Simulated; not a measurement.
Reactions of `O=C=[N][Ga]([Cl])[Cl]`.

Isolated molecules relaxed with PBE0-D4/def2-TZVP; ΔE leaves out vibrations. CBS: MP2 limit from def2 TZ/QZ plus the TZ coupled-cluster correction, frozen cores. This one scheme is used for every species. For Ga outer-core shells are correlated without core-valence functions, which leaves a few kJ/mol of doubt a bond. Scalar relativity is left out up to krypton. Each species was taken in one conformer, which may not be the lowest.

(1) Order these by ΔE at CCSD(T)/CBS, lowest first. (An estimate is asked.)
A. `O=C=[N][Ga]([Cl])[Cl]` + HCl → gallium trichloride + `N=C=O`
B. `O=C=[N][Ga]([Cl])[Cl]` + `C#N` → `N#[C][Ga]([Cl])[Cl]` + `N=C=O`
C. `O=C=[N][Ga]([Cl])[Cl]` + tert-butanol → `CC(C)(C)[O][Ga]([Cl])[Cl]` + `N=C=O`
D. `O=C=[N][Ga]([Cl])[Cl]` + `O=C/C=C\O` → `[Cl][Ga-]1([Cl])[O]C=CC=[O+]1` + `N=C=O`

Largest T1 diagnostic: 0.018, for `O=C/C=C\O`.

## Answers

(1) D (-21.8 kcal/mol), A (-8.0 kcal/mol), C (+3.5 kcal/mol), B (+10.5 kcal/mol).

Wall times of runs on species here: PBE0-D4/def2-TZVP vibrational analysis (8 runs), 1.5 s to 3 min each. They ran on 2 to 4 threads of Arm Neoverse V2 (where recorded), plus one NVIDIA H100 GPU for one of the runs. Some shared hosts and GPUs; development build.
